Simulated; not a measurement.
Ta(NEt)F3 (C2H5F3NTa), relaxed as a singlet with RKS PBE-D4/def2-SVP, starting from the GFN2-xTB geometry. Force threshold 0.02 eV/Å.

In the def2 sets Ta takes a core potential; there is no spin–orbit coupling.

Start:

```xyz
12

Ta   -0.2199   -1.9504    0.8376
N    -0.5816   -0.3251    0.1893
C    -0.6397    0.9780   -0.3528
C     0.7730    1.4714   -0.6861
H    -1.2541    0.9692   -1.2630
H    -1.1084    1.6568    0.3720
H     0.7392    2.4727   -1.1052
H     1.3731    1.4773    0.2204
H     1.2291    0.7930   -1.4027
F    -1.8793   -2.7356    1.2962
F     0.8963   -1.8181    2.3510
F     0.6723   -2.9890   -0.4568
```

Task: Estimate the energy that the relaxation releases and the steps that it takes.

Result: 9.7 kJ/mol, in 7 steps; 11 s on 4 threads of Arm Neoverse V1 on a shared host. No frequencies were taken in this run, so the end may be a saddle point.

Task: Does the start keep its bonding and symmetry?

Result: By distances, no bond broke or formed. The bond that changes most is C4–H7, from 1.09 to 1.11 Å (atoms count from 1). Point group Cs at the start, Cs at the end, both within 0.05 Å.

Task: Predict the relaxed structure.

Result: 
```xyz
12

Ta   -0.242   -2.023    0.870
N    -0.470   -0.394    0.207
C    -0.583    0.924   -0.336
C     0.775    1.525   -0.709
H    -1.244    0.897   -1.233
H    -1.098    1.582    0.402
H     0.651    2.545   -1.126
H     1.434    1.591    0.181
H     1.286    0.900   -1.469
F    -1.976   -2.682    1.282
F     0.848   -1.827    2.414
F     0.619   -3.039   -0.484
```
Bond lengths: 3 × F–Ta 1.90 Å; 1 × N–Ta 1.77 Å; 1 × C–N 1.43 Å; 1 × C–C 1.53 Å; 5 × C–H 1.11 Å.
